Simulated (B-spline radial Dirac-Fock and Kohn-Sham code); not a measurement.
# How the binding energies of Hs⁷⁰⁺ add up

System: Hs⁷⁰⁺ in the configuration [Kr] 4d2 (predicted ground configuration); nuclear rms radius 5.9666 fm (A = 269).

The computed values come from a radial atomic solver: Dirac-Fock (average of configuration) total-energy differences with a finite nucleus, the Breit interaction including its frequency dependence, and self-energy and vacuum-polarisation corrections. Electron correlation is not included. Energies are counted from the vacuum level.

All terms are in eV, carry their sign (relaxation lowers the binding energy) and add up to the binding energy; ⟨r⟩ is the mean radius of the orbital in the initial state.

```tsv
subshell	−ε (Koopmans)	relaxation	Breit	QED	binding energy	⟨r⟩ (bohr)
1s	179023.2	-78.34	-862.27	-460.91	177621.7	0.011
2s	39563.6	-30.12	-120.09	-85.78	39327.6	0.043
2p1/2	38530.2	-37.08	-197.30	-15.38	38280.5	0.034
2p3/2	29676.1	-27.32	-89.80	-12.78	29546.2	0.046
3s	13732.7	-7.41	-27.81	-20.20	13677.3	0.112
3p1/2	13264.1	-8.75	-44.66	-4.25	13206.5	0.104
3p3/2	11057.4	-6.10	-19.83	-3.98	11027.5	0.125
3d3/2	10361.6	-8.37	-18.65	1.06	10335.6	0.107
3d5/2	9965.1	-7.42	-12.77	0.18	9945.1	0.113
4s	6500.4	-1.09	-9.43	-6.72	6483.1	0.227
4p1/2	6272.9	-1.29	-14.62	-1.36	6255.7	0.222
4p3/2	5521.5	-0.89	-6.41	-1.39	5512.8	0.252
4d	5138.8	-0.98	-4.56	0.12	5133.4	0.247
```

For the deepest level, K (1s), the Breit terms make up -0.485 % of the binding energy, QED -0.259 % and orbital relaxation -0.044 %.

Going to the tabulated ground configuration of the next ion removes an electron from N4,5 (4d), computed at 5133.4 eV. NIST lists 5220 ± 60 eV as the ionisation energy of this species (theoretical), +86.58 eV from the computed value. Where a p, d or f shell is open in either ion the computed value averages over both j values and all terms, while the table refers to the lowest levels; that difference holds spin-orbit splitting (largest in heavy or highly charged ions), term energies where several electrons share open shells, and correlation, and it can reach 10 % or more.
